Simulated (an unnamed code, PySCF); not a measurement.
Noncovalent pair: GeH3I (SMILES [GeH3][I]) (first 5 atoms) with CH4 (SMILES C); geometry from B3LYP-D3(BJ)/def2-TZVP, rigid monomers moved along the line of their centres of mass till Ge1···C6 is 3.51 Å.
(charge 0, multiplicity 1):
```xyz
10

Ge    -0.9660     1.1365     0.7584
I      0.2171    -0.9970     0.0510
H      0.0675     2.0284     1.4540
H     -1.5092     1.7979    -0.5139
H     -2.0998     0.7416     1.7102
C      0.0613    -0.0457     3.8973
H      0.4413    -0.6348     3.0641
H      0.4403    -0.4538     4.8332
H      0.3906     0.9876     3.7945
H     -1.0275    -0.0824     3.9015
```

Counterpoise-corrected where a basis set is named; no monomer relaxation.

Correlated levels freeze the cores. Filled d and f shells under p-block atoms count as core.

Run with the unnamed code (Gaussian orbitals); PySCF for the dispersion terms. Values without a source in brackets are computed. In def2 rows elements past Kr take small-core potentials, without spin–orbit coupling.

What is the computed interaction energy (SCS-MP2/def2-TZVPPD)?

3 kJ/mol

What interaction energy does r2SCAN-D3(BJ)/def2-TZVPPD give?

-1 kJ/mol

What interaction energy does HF/def2-SVPD give?

14 kJ/mol

The unnamed code is a first-principles code.
